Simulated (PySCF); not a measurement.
Constitutional and geometric isomers with formula H3B2N. All species are isolated molecules in the gas phase. One relaxed conformer stands for each flexible species; it need not be the lowest. Strings in code marks are SMILES.

The vertical ionisation energy (Delta-SCF) from two functionals at the same geometries (CAM-B3LYP-D3(BJ)/def2-TZVP), both in PySCF: PBE-D3(BJ)/def2-TZVP and TPSSh-D3(BJ)/def2-TZVP. Delta-SCF ions had no search for a lower state. The neutral molecules are closed-shell singlets. `B(=B)N` has a small HOMO-LUMO gap in this state (1.4 eV with TPSSh, 0.4 eV with PBE), so a triplet, not compared here, may lie lower; its values hold for the singlet.

```
species   TPSSh-D3(BJ)/def2-TZVP (eV)
--------  ---------------------------
`B(=B)N`                         7.09
`BN=B`                          10.10
`BB=N`                          10.65
```

Question: What does PBE-D3(BJ)/def2-TZVP give for each?

Answer: 
- `B(=B)N`: 7.22
- `BN=B`: 10.05
- `BB=N`: 10.69
Over these rows, drawn at random from the members with no instability flagged (it was tested for open shells, ions and some series alone), PBE minus TPSSh-D3(BJ): mean +0.04 eV, from -0.05 eV to +0.13 eV.
